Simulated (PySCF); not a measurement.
Electron correlation in Pd⁺ (palladium, charge +1)

[Kr] 4d8 5s1, high-spin 4F determinant (an excited configuration). Computed with PySCF 2.14 in x2c-TZVPPall, with scalar relativity by spin-free X2C-1e. Frozen: [Kr]; 9 electrons correlated.

| level | correlation energy (mhartree) |
| --- | --- |
| CCSD | -240.99 |
| (T) | -6.73 |
| CCSD(T) | -247.72 |

Diagnostics: T1 = 0.0084, D1 = 0.0336, largest double amplitude 0.019.

Cost of the coupled-cluster step: 10 s of wall time on 1 thread of Neoverse-V2 (shared host), for 9 correlated electrons.

Iterations:

```
CC2 = 0
CCSD nocc = (np.int64(6), np.int64(3)), nmo = (61, 61)
frozen orbitals [[0, 1, 2, 3, 4, 5, 6, 7, 8, 9, 10, 11, 12, 13, 14, 15, 16, 17], [0, 1, 2, 3, 4, 5, 6, 7, 8, 9, 10, 11, 12, 13, 14, 15, 16, 17]]
max_cycle = 100
direct = 0
conv_tol = 1e-08
conv_tol_normt = 1e-06
diis_space = 8
diis_start_cycle = 0
Init t2, MP2 energy = -0.245683894612982
Init E_corr(UCCSD) = -0.245683894615053
cycle = 1  E_corr(UCCSD) = -0.239010616500003  dE = 0.00667327812  norm(t1,t2) = 0.0309733
cycle = 2  E_corr(UCCSD) = -0.240608593008117  dE = -0.00159797651  norm(t1,t2) = 0.00923581
cycle = 3  E_corr(UCCSD) = -0.240944717132743  dE = -0.000336124125  norm(t1,t2) = 0.00390522
cycle = 4  E_corr(UCCSD) = -0.240996089166242  dE = -5.13720335e-05  norm(t1,t2) = 0.00058778
cycle = 5  E_corr(UCCSD) = -0.240991926923038  dE = 4.1622432e-06  norm(t1,t2) = 0.000267241
cycle = 6  E_corr(UCCSD) = -0.240992198164635  dE = -2.71241597e-07  norm(t1,t2) = 5.77511e-05
cycle = 7  E_corr(UCCSD) = -0.24099378355594  dE = -1.58539131e-06  norm(t1,t2) = 1.59031e-05
cycle = 8  E_corr(UCCSD) = -0.240993559538142  dE = 2.24017798e-07  norm(t1,t2) = 4.10407e-06
cycle = 9  E_corr(UCCSD) = -0.240993503737806  dE = 5.58003364e-08  norm(t1,t2) = 9.50073e-07
cycle = 10  E_corr(UCCSD) = -0.240993514601362  dE = -1.0863556e-08  norm(t1,t2) = 3.36068e-07
cycle = 11  E_corr(UCCSD) = -0.240993513249046  dE = 1.35231537e-09  norm(t1,t2) = 1.31869e-07
UCCSD converged
E(UCCSD) = -5042.666253027796  E_corr = -0.2409935132490463
UCCSD(T) correction = -0.00672533035111959
```
